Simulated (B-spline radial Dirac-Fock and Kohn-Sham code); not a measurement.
# Magnetic form factor of the 3d shell of Ac⁶⁵⁺

System: the Ac⁶⁵⁺ ion, configuration 1s2 2s2 2p6 3s2 3p6 3d6.

Model: Dirac-Fock orbitals of the configuration average with a finite nucleus. Program: an atomic code on a B-spline grid. ⟨j_K⟩ is the integral of the 3d radial density with the spherical Bessel function j_K(4πsr), s = sin θ/λ.

```
s (Å⁻¹)    ⟨j0⟩    ⟨j2⟩    ⟨j4⟩
      0  1.0000  0.0000  0.0000
   0.05  0.9996  0.0002  0.0000
    0.1  0.9984  0.0006  0.0000
   0.15  0.9965  0.0014  0.0000
    0.2  0.9937  0.0025  0.0000
   0.25  0.9902  0.0039  0.0000
    0.3  0.9859  0.0056  0.0000
   0.35  0.9809  0.0076  0.0000
    0.4  0.9751  0.0099  0.0000
   0.45  0.9686  0.0125  0.0001
    0.5  0.9614  0.0153  0.0001
    0.6  0.9449  0.0218  0.0002
    0.7  0.9257  0.0292  0.0004
    0.8  0.9041  0.0375  0.0006
    0.9  0.8802  0.0466  0.0010
      1  0.8542  0.0563  0.0014
    1.1  0.8264  0.0666  0.0020
    1.2  0.7970  0.0773  0.0028
    1.4  0.7343  0.0993  0.0049
    1.6  0.6679  0.1216  0.0079
```

Radial moments of the shell: ⟨r²⟩ = 0.02138, ⟨r⁴⟩ = 0.0007671, ⟨r⁶⟩ = 4.153e-05 in powers of bohr.

Values without a named source are computed, but for edge energies of neutral atoms, which are taken from tables.
